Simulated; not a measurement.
Reactions of BFH₄SeSi (`FB([SiH3])[SeH]`).

Calculated with an electronic-structure code (gas phase, PBE0-D4/def2-TZVP geometries, no zero-point term in ΔE). CCSD(T)/CBS is the MP2 limit (def2-TZVPP, def2-QZVPP) plus CCSD(T) − MP2 in def2-TZVPP, frozen cores. This one scheme is used for every species. DFT in def2-TZVPP. B3LYP here is the variant with VWN-RPA as its local correlation; programs differ in this. Elements past krypton have def2 core potentials. For Br, Ge, Se, Sn outer-core shells are correlated without core-valence functions, which leaves a few kJ/mol of doubt a bond. Scalar relativity is left out up to krypton. One conformer a species, not always the lowest. Close contacts that the SMILES don't draw, and that count in the energies: Se···B 2.35 Å in `CBC[SeH]`.

```csv
reaction,CCSD(T)/CBS(def2) (kcal/mol)
`FB([SiH3])[SeH]` + `BN` → `NB[SeH]` + `FB[SiH3]`,5.2
`FB([SiH3])[SeH]` + `CBC` → `CBC[SeH]` + `FB[SiH3]`,25.1
`FB([SiH3])[SeH]` + NH₃ → `NB(F)[SiH3]` + H₂Se,-13.3
`FB([SiH3])[SeH]` → `FB[SeH]` + `[SiH2]`,51.9
`FB([SiH3])[SeH]` + `F[SiH](F)F` → `FB[SeH]` + `F[Si](F)(F)[SiH3]`,?
`FB([SiH3])[SeH]` + `[F][GeH]([F])[Cl]` → `[F][Ge]([F])([SiH3])[Cl]` + `FB[SeH]`,-10.7
`FB([SiH3])[SeH]` + `OCS[SiH3]` → `[SiH3]OCS[SiH3]` + `FB[SeH]`,?
`FB([SiH3])[SeH]` + H₂ → `FB[SeH]` + SiH₄,-9.3
`FB([SiH3])[SeH]` + `C[O][SnH2][OH]` → `C[O][SnH2][SeH]` + `OB(F)[SiH3]`,?
`FB([SiH3])[SeH]` + HBr → `FB([SiH3])Br` + H₂Se,-3.0
```

**Question.** Fill in the missing values. (An estimate is asked.)

**Answer.** The program gave: `FB([SiH3])[SeH]` + `F[SiH](F)F` → `FB[SeH]` + `F[Si](F)(F)[SiH3]`: -2.0 kcal/mol; `FB([SiH3])[SeH]` + `OCS[SiH3]` → `[SiH3]OCS[SiH3]` + `FB[SeH]`: -24.2 kcal/mol; `FB([SiH3])[SeH]` + `C[O][SnH2][OH]` → `C[O][SnH2][SeH]` + `OB(F)[SiH3]`: -32.3 kcal/mol.

Largest T1 diagnostic: 0.014, for `FB[SiH3]`.

Wall times of runs on species here (2 to 13 atoms): PBE0-D4/def2-TZVPP single point (24 runs), 0.05 to 8 s each; PBE0-D4/def2-TZVP vibrational analysis (22 runs), 0.15 s to 7.6 min each. They ran on 2 to 4 threads of various AMD EPYC, Arm Neoverse and Intel Xeon processors (where recorded). Some hosts were shared with other jobs. The program was a development build.
